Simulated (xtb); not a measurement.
Species: H₄ClNSi, SMILES `N[SiH2]Cl` (charge 0, multiplicity 1).

Q: Give a relaxed geometry from GFN2-xTB run with xtb 6.7.1.

A: Several could match; the one computed here: the end point of this relaxation (other conformers can exist; outside a Z-matrix the atoms follow the SMILES, hydrogens last).
Bonded distances (Å): N1–Si2 1.716, N1–H4 1.007, N1–H5 1.007, Si2–Cl3 2.034, Si2–H6 1.455, Si2–H7 1.455. Bond angles (°): Si2–N1–H4 120.1, Si2–N1–H5 120.1, H4–N1–H5 109.9, N1–Si2–Cl3 114.3, N1–Si2–H6 106.2, N1–Si2–H7 106.2, Cl3–Si2–H6 107.3, Cl3–Si2–H7 107.3, H6–Si2–H7 115.9.
